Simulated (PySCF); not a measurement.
W4O12 started as a ring (charge 0, multiplicity 1), PySCF with TPSSh-D3(BJ)/def2-SVP // PBE-D3(BJ)/def2-SVP. The run hit its time limit unfinished.

```python
import json, numpy as np
from pyscf import gto, dft
from fastk import lowrank_exchange
atoms = """
W      2.665164    -0.000847     0.005694
W     -0.002137     2.665170     0.000731
W     -2.665187     0.000852    -0.003715
W      0.002118    -2.665124    -0.000580
O      1.540893     1.541615     0.002804
O     -1.552747     1.552017    -0.000931
O     -1.540956    -1.541650     0.003823
O      1.552792    -1.551997     0.004887
O      3.688532     0.004070     1.387776
O      3.693289     0.002386    -1.372852
O     -0.000237     3.691107     1.380905
O      0.003197     3.690786    -1.379665
O     -3.697841    -0.001328     1.371442
O     -3.684038    -0.005229    -1.389106
O     -0.002084    -3.697702     1.374631
O     -0.000858    -3.684026    -1.385944
"""
def scf(charge, spin, dm0=None):
    mol = gto.M(atom=atoms, basis='def2-svp', ecp={'W': 'def2-svp'}, charge=charge, spin=spin, verbose=4, max_memory=15120)
    mf = dft.KS(mol, xc='tpssh').density_fit(auxbasis="def2-universal-jkfit")
    mf.disp = 'd3bj'
    mf.grids.level = 3
    mf.conv_tol = 1e-8
    mf.max_cycle = 120
    mf.level_shift = 0.25
    mf.kernel(dm0)
    if not mf.converged:
        mf = mf.newton().run(mf.mo_coeff, mf.mo_occ).undo_soscf()
    return mf
mf = scf(0, 0)
lowrank_exchange(mf)  # same exchange matrices as the stock routine, built faster for response steps
e, occ = np.ravel(mf.mo_energy), np.ravel(mf.mo_occ)
ev = 27.211386245988
occupied, empty = np.sort(e[occ > 0]) * ev, np.sort(e[occ == 0]) * ev
print("highest occupied levels (eV):", np.round(occupied[-6:], 3))
print("lowest empty levels (eV):", np.round(empty[:6], 3))
res = dict(converged=bool(mf.converged), energy=mf.e_tot, dispersion=float(mf.get_dispersion()) if mf.do_disp() else 0.0, nlc=bool(mf.do_nlc()), nao=mf.mol.nao, cycles=mf.cycles,
           occupied=occupied[-8:].tolist(), empty=empty[:8].tolist(), dipole=mf.dip_moment().tolist(), s2=float(mf.spin_square()[0]),
           mulliken=mf.mulliken_pop(verbose=3)[1].tolist(), meta_lowdin=mf.mulliken_meta(verbose=3)[1].tolist())
mf.grids = dft.gen_grid.Grids(mf.mol).set(level=2).build()  # coarser grid for the response steps
res["stable_to_uks"] = bool(mf.stability(internal=False, external=True, return_status=True)[3])
for singlet, n in ((True, 6), (False, 3)):
    td = mf.TDA(); td.singlet = singlet; td.nstates = n; td.conv_tol = 1e-4; td.kernel(); td.analyze(verbose=3)
    res["singlets" if singlet else "triplets"] = dict(e=(td.e * ev).tolist(), converged=np.ravel(td.converged).tolist(), f=td.oscillator_strength().tolist() if singlet else None)
dm = mf.make_rdm1()
res["vertical"] = []
for charge, spin in [(1, 1), (-1, 1)]:
    ion = scf(charge, spin, np.array([dm / 2, dm / 2]) if dm.ndim == 2 else dm.sum(0))
    res["vertical"].append(dict(charge=charge, spin=spin, energy=ion.e_tot, converged=bool(ion.converged), s2=float(ion.spin_square()[0]), homo=float(np.ravel(ion.mo_energy)[np.ravel(ion.mo_occ) > 0].max() * ev)))
json.dump(res, open("result.json", "w"))
```

The last lines of the output:

```
  beta  nocc = 75  HOMO = -0.466243536920037  LUMO = -0.207724462430321
  HOMO = -0.46624353692  LUMO = -0.20772446243  gap/eV = 7.03466
cycle= 21 E= -1170.76552243568  delta_E= -2.15e-08  |g|= 0.000238  |ddm|= 0.000159
  alpha nocc = 76  HOMO = -0.495854092802746  LUMO = -0.0509479433905613
  beta  nocc = 75  HOMO = -0.466243419367795  LUMO = -0.207726299579086
  HOMO = -0.466243419368  LUMO = -0.207726299579  gap/eV = 7.03461
cycle= 22 E= -1170.76552247013  delta_E= -3.44e-08  |g|= 0.000143  |ddm|= 0.000163
  alpha nocc = 76  HOMO = -0.495847745208582  LUMO = -0.0509477135528454
  beta  nocc = 75  HOMO = -0.466242574947732  LUMO = -0.20772442854361
  HOMO = -0.466242574948  LUMO = -0.207724428544  gap/eV = 7.03464
cycle= 23 E= -1170.76552249277  delta_E= -2.26e-08  |g|= 7.2e-05  |ddm|= 0.000163
  alpha nocc = 76  HOMO = -0.495862135955471  LUMO = -0.050944897477267
  beta  nocc = 75  HOMO = -0.466239696885489  LUMO = -0.207724108143726
  HOMO = -0.466239696885  LUMO = -0.207724108144  gap/eV = 7.03457
cycle= 24 E= -1170.76552250503  delta_E= -1.23e-08  |g|= 5.44e-05  |ddm|= 0.000156
  alpha nocc = 76  HOMO = -0.495884460380688  LUMO = -0.0509452511206238
  beta  nocc = 75  HOMO = -0.466243751169178  LUMO = -0.207724582077127
  HOMO = -0.466243751169  LUMO = -0.207724582077  gap/eV = 7.03466
cycle= 25 E= -1170.76552250586  delta_E= -8.25e-10  |g|= 0.000129  |ddm|= 0.00018
  alpha nocc = 76  HOMO = -0.495879241660317  LUMO = -0.0509457942533793
  beta  nocc = 75  HOMO = -0.466246946235693  LUMO = -0.207725926111141
  HOMO = -0.466246946236  LUMO = -0.207725926111  gap/eV = 7.03472
cycle= 26 E= -1170.76552251409  delta_E= -8.23e-09  |g|= 0.000106  |ddm|= 0.0001
  alpha nocc = 76  HOMO = -0.495888762099553  LUMO = -0.0509458884801798
  beta  nocc = 75  HOMO = -0.466246915812573  LUMO = -0.207726273391778
  HOMO = -0.466246915813  LUMO = -0.207726273392  gap/eV = 7.03470
cycle= 27 E= -1170.76552251482  delta_E= -7.28e-10  |g|= 0.00013  |ddm|= 0.000105
  alpha nocc = 76  HOMO = -0.495883927959565  LUMO = -0.0509467057073568
  beta  nocc = 75  HOMO = -0.466245341906258  LUMO = -0.207725518441926
  HOMO = -0.466245341906  LUMO = -0.207725518442  gap/eV = 7.03468
cycle= 28 E= -1170.76552252173  delta_E= -6.92e-09  |g|= 0.000102  |ddm|= 7.4e-05
  alpha nocc = 76  HOMO = -0.495892546707918  LUMO = -0.0509455537064983
  beta  nocc = 75  HOMO = -0.466247988172026  LUMO = -0.207725930791767
  HOMO = -0.466247988172  LUMO = -0.207725930792  gap/eV = 7.03474
```
